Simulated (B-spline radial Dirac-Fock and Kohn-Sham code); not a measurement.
ΔSCF core binding energies without Breit or QED terms, calculated with an atomic code on a B-spline grid.

A sound run for the free californium atom in the configuration 1s2 2s2 2p6 3s2 3p6 3d10 4s2 4p6 4d10 4f14 5s2 5p6 5d10 5f10 6s2 6p6 7s2: The ground state converged in 11 iterations, with total energy -33059.37724 Ha, virial ratio 1.78841 and highest orbital energy -5.41 eV. ΔSCF binding energies: K (1s) 135861.2 eV, L3 (2p3/2) 19982.0 eV, M5 (3d5/2) 4260.7 eV.

A second run, with one unsound setting: The ground state had not converged after 97 iterations, with total energy -33059.32417 Ha, virial ratio 1.78951 and highest orbital energy -5.46 eV. ΔSCF binding energies: K (1s) 135934.1 eV, L3 (2p3/2) 20053.4 eV, M5 (3d5/2) 4329.3 eV (not all states converged, so these are not final).

```
iter   energy (Ha)        error
   1   -33056.86988624  4.70e+00
   2   -33059.13357925  2.58e-01
   3   -33059.13766228  2.57e-01
   4   -33059.14167209  2.55e-01
   5   -33059.14561011  2.54e-01
   6   -33059.14947770  2.52e-01
   7   -33059.15327621  2.50e-01
   8   -33059.15700696  2.49e-01
   9   -33059.16067124  2.47e-01
  17   -33059.18773954  2.35e-01
  25   -33059.21121987  2.24e-01
  33   -33059.23161637  2.13e-01
  41   -33059.24935817  2.02e-01
  49   -33059.26481120  1.93e-01
  57   -33059.27828806  1.83e-01
  65   -33059.29005621  1.74e-01
  73   -33059.30034486  1.66e-01
  81   -33059.30935072  1.58e-01
  89   -33059.31724289  1.50e-01
  97   -33059.32416692  1.43e-01
```

Task: Which fault fits the second run best?
A. box too small
B. nuclear radius in wrong units
C. spline order too low
D. damping too heavy

Result: D. The input had damp = 0.995; ndamp = 100: damp is so close to 1 that the orbitals hardly move in each step.
